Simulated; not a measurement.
Species: No. Configuration: [Hg] 5f14 6p4 7s2 6d2 (not the ground configuration). Method: Dirac Kohn-Sham, exchange-only LDA, spin-unpolarised, spherical densities, point nucleus; open shells fill j = l - 1/2 first; computed with a radial shooting solver on a logarithmic mesh with Libxc functionals.

Radial electron density D(r) = 4 pi r^2 rho(r):

```
   r/bohr * D(r) (the largest magnitude, 202, reaches the edge; | marks zero)
 0.001122 |            *
 0.001328 |               *
 0.001571 |                  *
 0.001858 |                     *
  0.00218 |                        *
 0.002579 |                            *
 0.003051 |                                *
 0.003581 |                                    *
 0.004236 |                                        *
 0.005011 |                                          *
  0.00588 |                                            *
 0.006956 |                                             *
 0.008228 |                                             *
 0.009733 |                                           *
  0.01142 |                                         *
  0.01351 |                                       *
  0.01598 |                                       *
  0.01876 |                                        *
  0.02219 |                                            *
  0.02625 |                                                *
   0.0308 |                                                    *
  0.03644 |                                                      *
   0.0431 |                                                    *
  0.05099 |                                               *
  0.05983 |                                            *
  0.07078 |                                             *
  0.08372 |                                                  *
  0.09825 |                                                      *
   0.1162 |                                                   *
   0.1375 |                                           *
   0.1613 |                                    *
   0.1909 |                                    *
   0.2258 |                                       *
   0.2671 |                                       *
   0.3134 |                                *
   0.3708 |                     *
   0.4386 |               *
   0.5147 |              *
   0.6088 |              *
   0.7202 |            *
   0.8452 |         *
   0.9998 |      *
    1.183 |    *
    1.399 |  *
    1.642 | *
    1.942 |*
    2.297 |*
    2.696 |*
    3.189 *
    3.773 *
    4.427 *
    5.237 *
    6.195 *
    7.329 *
      8.6 *
    10.17 *
    12.03 *
    14.12 *
```

D(r) has 5 maxima, at r = 0.00707, 0.0359, 0.102, 0.247, 0.553 bohr, and minima at 0.0155, 0.0633, 0.178, 0.519 bohr, inside which lie 2.14, 10.74, 30.25, 64.48 electrons.

Time and hardware: the run behind this took 0.37 s of wall time on one thread of Arm Neoverse N1. The host was shared with other jobs, which can slow a run.
